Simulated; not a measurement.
Results of a calculation; reference values are marked as such.
Species: At3+. Configuration: [Hg] 6p2 (the NIST ground configuration). Code: a radial shooting solver on a logarithmic mesh with Libxc functionals. Model: non-relativistic Kohn-Sham, PBE, spin-unpolarised, spherical densities, point nucleus; relativity is left out, which matters for an element this heavy.

Normalised radial functions P(r) = r R(r), r in bohr:

| r | 5s | 5p | 6p |
|---|---|---|---|
| 0.0007963 | 0.0443 | 0.0009 | 0.0003 |
| 0.000927 | 0.0509 | 0.0012 | 0.0004 |
| 0.001079 | 0.0585 | 0.0016 | 0.0006 |
| 0.001246 | 0.0666 | 0.0021 | 0.0008 |
| 0.001451 | 0.0762 | 0.0028 | 0.0011 |
| 0.001689 | 0.0868 | 0.0038 | 0.0014 |
| 0.001966 | 0.0986 | 0.0051 | 0.0019 |
| 0.002271 | 0.1108 | 0.0067 | 0.0025 |
| 0.002644 | 0.1247 | 0.0089 | 0.0034 |
| 0.003078 | 0.1395 | 0.0118 | 0.0045 |
| 0.003555 | 0.1541 | 0.0155 | 0.0059 |
| 0.004138 | 0.1698 | 0.0204 | 0.0078 |
| 0.004817 | 0.1851 | 0.0269 | 0.0102 |
| 0.005564 | 0.1986 | 0.0347 | 0.0132 |
| 0.006477 | 0.2107 | 0.0452 | 0.0172 |
| 0.00754 | 0.2192 | 0.0585 | 0.0222 |
| 0.008778 | 0.2225 | 0.0751 | 0.0286 |
| 0.01014 | 0.2188 | 0.0943 | 0.0359 |
| 0.0118 | 0.2058 | 0.1187 | 0.0451 |
| 0.01374 | 0.1812 | 0.1475 | 0.0561 |
| 0.01587 | 0.1452 | 0.1786 | 0.0679 |
| 0.01847 | 0.0927 | 0.2146 | 0.0816 |
| 0.0215 | 0.0252 | 0.2521 | 0.0958 |
| 0.02483 | -0.0508 | 0.2864 | 0.1088 |
| 0.02891 | -0.1390 | 0.3167 | 0.1203 |
| 0.03366 | -0.2272 | 0.3351 | 0.1272 |
| 0.03918 | -0.3032 | 0.3339 | 0.1267 |
| 0.04525 | -0.3500 | 0.3072 | 0.1164 |
| 0.05268 | -0.3568 | 0.2451 | 0.0927 |
| 0.06133 | -0.3058 | 0.1445 | 0.0543 |
| 0.07083 | -0.1979 | 0.0160 | 0.0053 |
| 0.08245 | -0.0274 | -0.1428 | -0.0551 |
| 0.09599 | 0.1765 | -0.3018 | -0.1154 |
| 0.1109 | 0.3606 | -0.4212 | -0.1603 |
| 0.1291 | 0.4905 | -0.4762 | -0.1802 |
| 0.1502 | 0.4995 | -0.4247 | -0.1590 |
| 0.1749 | 0.3553 | -0.2529 | -0.0919 |
| 0.202 | 0.0888 | 0.0021 | 0.0064 |
| 0.2352 | -0.2646 | 0.3115 | 0.1239 |
| 0.2738 | -0.5811 | 0.5735 | 0.2204 |
| 0.3162 | -0.7349 | 0.6920 | 0.2584 |
| 0.3681 | -0.6603 | 0.6169 | 0.2180 |
| 0.4285 | -0.3339 | 0.3292 | 0.0948 |
| 0.4948 | 0.1359 | -0.0852 | -0.0720 |
| 0.5761 | 0.6661 | -0.5664 | -0.2509 |
| 0.6707 | 1.0835 | -0.9706 | -0.3736 |
| 0.7807 | 1.2852 | -1.2027 | -0.3924 |
| 0.9017 | 1.2556 | -1.2300 | -0.2965 |
| 1.05 | 1.0453 | -1.0837 | -0.0912 |
| 1.222 | 0.7496 | -0.8316 | 0.1746 |
| 1.411 | 0.4782 | -0.5725 | 0.4272 |
| 1.643 | 0.2572 | -0.3388 | 0.6405 |
| 1.913 | 0.1180 | -0.1741 | 0.7604 |
| 2.209 | 0.0480 | -0.0803 | 0.7732 |
| 2.572 | 0.0153 | -0.0300 | 0.6895 |
| 2.994 | 0.0039 | -0.0092 | 0.5396 |
| 3.485 | 0.0008 | -0.0022 | 0.3705 |
| 4.025 | 0.0001 | -0.0005 | 0.2282 |
| 4.686 | 0.0000 | -0.0001 | 0.1172 |
| 5.455 | 0.0000 | 0.0000 | 0.0501 |
| 6.3 | 0.0000 | 0.0000 | 0.0185 |
| 7.334 | 0.0000 | 0.0000 | 0.0052 |

5s: eigenvalue -177.97 eV, 4 radial nodes at r = 0.0226, 0.0842, 0.210, 0.476 bohr, <r> = 0.880 bohr, 90 % of the charge inside 1.25 bohr. 5p: eigenvalue -139.06 eV, 3 radial nodes at r = 0.0720, 0.202, 0.481 bohr, <r> = 0.933 bohr, 90 % of the charge inside 1.33 bohr. 6p: eigenvalue -31.811 eV, 4 radial nodes at r = 0.0718, 0.200, 0.466, 1.11 bohr, <r> = 2.32 bohr, 90 % of the charge inside 3.32 bohr.

Time and hardware: the run behind this took 0.17 s on one thread (processor not recorded).
